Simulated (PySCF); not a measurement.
Isomers of C6H8F3PS, mass 200.004 u with the commonest isotopes. Theory: PBE0/pcSseg-1 in PySCF (dipole) on a GFN2-xTB geometry, gas phase. One conformer each, none proved a minimum here; rigid rotors.

Task: Order these by radius of gyration √(Σ m r²/M), smallest first.
A. `[CH3:1][P@:2]1(=[S:3])[CH2:4][CH:5]=[C:6]([C:7]([F:8])([F:9])[F:10])[CH2:11]1` with C1–P2–C4–C5 -83°, P2–C4–C5–C6 -17°, C5–C6–C11–P2 17°, C1–P2–C11–C6 83°
B. `[CH3:1][P@:2](=[S:3])([C:4]([F:5])=[C:6]([F:7])[F:8])[CH:9]1[CH2:10][CH2:11]1` with C1–P2–C4–F5 125°, C1–P2–C9–C10 -95°
C. `[CH2:1]=[CH:2][C@@H:3]1[C@H:4]([C:5]([F:6])([F:7])[F:8])[CH2:9][P@@H:10]1=[S:11]` with C1–C2–C3–C4 -124°, C2–C3–C4–C5 32°, C3–C4–C9–P10 -20°, C4–C9–P10–S11 141°, C2–C3–P10–C9 100°
D. `[CH2:1]=[CH:2][P@:3](=[S:4])([CH:5]1[CH2:6][CH2:7]1)[C:8]([F:9])([F:10])[F:11]` with C1–C2–P3–S4 110°, C2–P3–C5–C6 97°

Result: D (2.208 Å), B (2.351 Å), C (2.447 Å), A (2.575 Å).

Task: Order these by rotational constant B, largest first.
A. `[CH3:1][CH:2]([CH3:3])[P@@:4]1(=[S:5])[CH:6]=[C:7]1[C:8]([F:9])([F:10])[F:11]` with C1–C2–P4–S5 61°
B. `[CH3:1][P@:2]1(=[S:3])[CH2:4][CH:5]=[C:6]([C:7]([F:8])([F:9])[F:10])[CH2:11]1` with C1–P2–C4–C5 -83°, P2–C4–C5–C6 -17°, C5–C6–C11–P2 17°, C1–P2–C11–C6 83°
C. `[CH2:1]=[CH:2][P@:3](=[S:4])([CH:5]1[CH2:6][CH2:7]1)[C:8]([F:9])([F:10])[F:11]` with C1–C2–P3–S4 110°, C2–P3–C5–C6 97°
D. `[CH2:1]=[CH:2][C@@H:3]1[C@H:4]([C:5]([F:6])([F:7])[F:8])[CH2:9][P@@H:10]1=[S:11]` with C1–C2–C3–C4 -124°, C2–C3–C4–C5 32°, C3–C4–C9–P10 -20°, C4–C9–P10–S11 141°, C2–C3–P10–C9 100°
E. `[F:1][C:2]([F:3])=[C:4]([F:5])[P:6]1[CH2:7][CH2:8][S:9][CH2:10][CH2:11]1` with C2–C4–P6–C7 65°, C4–P6–C7–C8 163°, P6–C7–C8–S9 -72°, C7–C8–S9–C10 63°, C8–S9–C10–C11 -62°
F. `[CH3:1][P@:2](=[S:3])([C:4]([F:5])=[C:6]([F:7])[F:8])[CH:9]1[CH2:10][CH2:11]1` with C1–P2–C4–F5 125°, C1–P2–C9–C10 -95°

Result: C (728.0 MHz), F (621.9 MHz), A (590.1 MHz), D (542.4 MHz), E (461.6 MHz), B (429.6 MHz).

Task: Order these by out-of-plane moment Σ m c² = (Ia + Ib − Ic)/2, largest first.
A. `[CH3:1][CH:2]([CH3:3])[P@@:4]1(=[S:5])[CH:6]=[C:7]1[C:8]([F:9])([F:10])[F:11]` with C1–C2–P4–S5 61°
B. `[CH2:1]=[CH:2][C@@H:3]1[C@H:4]([C:5]([F:6])([F:7])[F:8])[CH2:9][P@@H:10]1=[S:11]` with C1–C2–C3–C4 -124°, C2–C3–C4–C5 32°, C3–C4–C9–P10 -20°, C4–C9–P10–S11 141°, C2–C3–P10–C9 100°
C. `[CH3:1][P@:2]1(=[S:3])[CH2:4][CH:5]=[C:6]([C:7]([F:8])([F:9])[F:10])[CH2:11]1` with C1–P2–C4–C5 -83°, P2–C4–C5–C6 -17°, C5–C6–C11–P2 17°, C1–P2–C11–C6 83°
D. `[CH3:1][P@:2](=[S:3])([C:4]([F:5])=[C:6]([F:7])[F:8])[CH:9]1[CH2:10][CH2:11]1` with C1–P2–C4–F5 125°, C1–P2–C9–C10 -95°
E. `[CH2:1]=[CH:2][P@:3](=[S:4])([CH:5]1[CH2:6][CH2:7]1)[C:8]([F:9])([F:10])[F:11]` with C1–C2–P3–S4 110°, C2–P3–C5–C6 97°
F. `[F:1][C:2]([F:3])=[C:4]([F:5])[P:6]1[CH2:7][CH2:8][S:9][CH2:10][CH2:11]1` with C2–C4–P6–C7 65°, C4–P6–C7–C8 163°, P6–C7–C8–S9 -72°, C7–C8–S9–C10 63°, C8–S9–C10–C11 -62°

Result: E (241.50 u·Å²), D (154.41 u·Å²), A (138.55 u·Å²), C (128.74 u·Å²), B (85.00 u·Å²), F (60.48 u·Å²).

```
                             SMILES  point group  Ia (u·Å²)  Ib (u·Å²)  Ic (u·Å²)      κ  μa (D)  μb (D)  μc (D)
         C=C[P@](=S)(C1CC1)C(F)(F)F           C1     522.67     694.16     733.83  -0.72    2.03    1.78    3.56
C=C[C@@H]1[C@H](C(F)(F)F)C[P@@H]1=S           C1     350.52     931.71    1112.23  -0.82    1.51    0.81    2.46
        CC(C)[P@@]1(=S)C=C1C(F)(F)F           C1     461.26     856.38    1040.55  -0.66    0.67    3.72    1.92
         C[P@]1(=S)CC=C(C(F)(F)F)C1           C1     278.87    1176.44    1197.83  -0.99    1.21    2.75    1.10
                 FC(F)=C(F)P1CCSCC1           C1     291.48    1094.76    1265.27  -0.91    0.71    0.25    0.48
         C[P@](=S)(C(F)=C(F)F)C1CC1           C1     447.30     812.66     951.14  -0.70    0.81    3.78    1.58
```

Timing: 6 timed runs behind this (PBE0/pcSseg-1 NMR shielding; inputs of 19 atoms) needed 49 s to 2.7 min of wall time each (median 81 s), on one thread of Arm Neoverse V1 or Arm Neoverse V2 (where recorded). Some hosts were shared with other jobs.
